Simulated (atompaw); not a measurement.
**niobium: PAW (atompaw) pseudisation with LDA (PW92), scalar-relativistic reference atom.**

atompaw 4.2.0.5 was run on this input:

```
Nb 41
LDA-PW scalarrelativistic loggrid 1500 logderivrange -7 5 301
5 5 4 0 0 0
5 0 0
5 1 0
4 2 2
0 0 0
c
c
c
c
v
c
c
v
v
c
v
2
2.70 2.45 2.40 2.35
y
-0.65
n
n
y
-1.95
n
custom polynom vanderbiltortho besselshape
3 0 troulliermartins
2.70
2.55
2.35
2.70
2.70
2.70
PWSCFOUT
UPFDX 0.0125d0 UPFXMIN -7.d0 UPFZMESH 41.d0
END
```

Command:

```bash
atompaw < Nb.input > Nb.log
```

The program printed (summary file):

```
Completed calculations for Nb (AE)

 Exchange-correlation type: LDA, Perdew-Wang correlation

 Radial integration grid is logarithmic
 r0 =   2.0915511E-04 h =   8.5753594E-03   n =      1500 rmax =   8.0000000E+01

 Scalar relativistic calculation

 AEatom converged in  23 iterations
   nz     =  41.00
   delta  =       3.734798066615E-16

 All Electron Orbital energies:
  n  l      occupancy      energy
  1  0      2.0000000E+00 -1.3827490E+03
  2  0      2.0000000E+00 -1.9546099E+02
  3  0      2.0000000E+00 -3.4491431E+01
  4  0      2.0000000E+00 -6.5434226E+00
  5  0      0.0000000E+00 -1.8911875E+00
  2  1      6.0000000E+00 -1.7491237E+02
  3  1      6.0000000E+00 -2.7775444E+01
  4  1      6.0000000E+00 -4.7590610E+00
  5  1      0.0000000E+00 -1.4618358E+00
  3  2      1.0000000E+01 -1.6761303E+01
  4  2      2.0000000E+00 -2.2631951E+00

 Total energy
   Total                    :    -7627.70251625750916

 ---
 Completed calculations for Nb (SC)

 Exchange-correlation type: LDA, Perdew-Wang correlation

 Radial integration grid is logarithmic
 r0 =   2.0915511E-04 h =   8.5753594E-03   n =      1500 rmax =   8.0000000E+01

 Scalar relativistic calculation

 SCatom converged in   2 iterations
   nz     =  41.00
   delta  =       1.976658221347E-17

 Valence Electron Orbital energies:
  n  l      occupancy      energy
   5  0      0.0000000E+00 -1.8911875E+00
   4  1      6.0000000E+00 -4.7590610E+00
   5  1      0.0000000E+00 -1.4618358E+00
   4  2      2.0000000E+00 -2.2631951E+00

 Total energy
   Total                    :    -7627.70251626300887
   Valence                  :     -287.35677247913736

 PAW parameters:
       lmax =            2
         rc =    2.7038723454355496
        irc =         1105
   rc_shape =    2.4604600447285598
    rc_vloc =    2.4186176386918805
    rc_core =    2.3571843190286335
   Vloc: Norm-conserving Troullier-Martins with l= 3;e=   0.0000E+00
   Projector type: polynomial pseudization + Vanderbilt ortho.
   Bessel compensation charge shape zeroed at   2.4605E+00

 Number of basis functions     6
 No.   n  nodes  l      Energy         Cp coeff         Occ
  1    5    4    0   -0.1891188E+01  0.8707417E+02  0.0000000E+00
  2  999    5    0   -0.6500000E+00  0.6596459E+01  0.0000000E+00
  3    4    2    1   -0.4759061E+01  0.9409941E+00  0.6000000E+01
  4    5    3    1   -0.1461836E+01  0.2505570E+01  0.0000000E+00
  5    4    1    2   -0.2263195E+01 -0.2072553E+02  0.2000000E+01
  6  999    2    2   -0.1950000E+01 -0.1087345E+00  0.0000000E+00

 Eigenvalues of overlap operator (in the basis of projectors):
    1        1.91569130E-02
    2        3.37805486E-01
    3        1.14716377E+00
    4        5.32482426E+02
    5        5.66545384E+02
    6        2.69582931E+03

 Orbital leakage outside PAW augmentation regions
   orb  is_core?  %out_of_sphere
   1 0    T           0.00
   2 0    T           0.00
   3 0    T           0.00
   4 0    T           0.18
   5 0    F          51.27
   2 1    T           0.00
   3 1    T           0.00
   4 1    F           0.75
   5 1    F          69.15
   3 2    T           0.00
   4 2    F           8.90

 Summary of PAW energies
   Total valence energy     :   -287.35681651181341
   Smooth energy            :     13.45645830955038
   One center               :   -300.81327482136379
   Smooth kinetic           :     12.92502865003596
   Vloc energy              :     -8.59580435329132
   Smooth exch-corr         :     -3.98700264024728
   One-center xc            :   -223.31214083390202
```

Note: ghost state, extra bound levels that the all-electron valence spectrum of the same l lacks: s at -103.1 eV. A true bound ghost makes a file unfit for plane-wave use.

The run took about 2.6 s on one core of a shared server CPU.
